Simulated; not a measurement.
Dispersion coefficients C6 (hartree bohr^6) between ground-configuration atoms and ions, from the Casimir-Polder integral (3/pi) of alpha_A(iw) alpha_B(iw). Method: scalar-relativistic Kohn-Sham, LB94 model potential, spin-polarised, spherical densities, finite nucleus; open shells are filled with parallel spins first (spin-orbit coupling, left out, can overturn this in heavy ions); Fermi nuclear charge, rms radius of each element as measured or else 0.836 A^(1/3) + 0.57 fm; computed with a radial shooting solver on a logarithmic mesh with Libxc functionals. Response by self-consistent Sternheimer equations with the Hartree and adiabatic LDA kernel, the relativistic mass of each level held fixed and spin-orbit coupling left out. For heavy and open-shell atoms this level of theory can miss by tens of per cent.

C6,Br,Cu3+,Ho,Kr2+,Pm+,Co2+,Al2+,Sb,Pa2+
Br,161.1,,,,,,,,
Cu3+,19.99,3.643,,,,,,,
Ho,417.5,42.82,1404,,,,,,
Kr2+,74.08,10.56,173.9,36.07,,,,,
Pm+,273.9,30.22,875.4,117.6,551.8,,,,
Co2+,35.23,5.682,79.92,17.81,55.02,9.197,,,
Al2+,65.52,7.188,195.5,28.29,124.2,13.14,28.97,,
Sb,269.2,30.83,769.3,118.8,493.5,55.63,115.8,467.3,
Pa2+,155.2,21.36,392.6,73.84,260.9,36.33,61.69,255.6,153.7

Static polarisabilities (bohr^3): Br ([Ar] 3d10 4s2 4p5) 20.37, Cu3+ ([Ar] 3d8) 1.561, Ho ([Xe] 4f11 6s2) 109.3, Kr2+ ([Ar] 3d10 4s2 4p4) 7.340, Pm+ ([Xe] 4f5 6s1) 64.94, Co2+ ([Ar] 3d7) 3.219, Al2+ ([Ne] 3s1) 11.70, Sb ([Kr] 4d10 5s2 5p3) 43.88, Pa2+ ([Rn] 5f2 6d1) 19.75. The combination rule 2 Ca Cb / ((alpha_b/alpha_a) Ca + (alpha_a/alpha_b) Cb) gives 879.0 for Pm+-Ho, against 875.4 from the integral.

Cost: 9 timed runs behind this needed 0.48 to 5.6 s of wall time each (median 2.4 s), on one thread (processor not recorded).
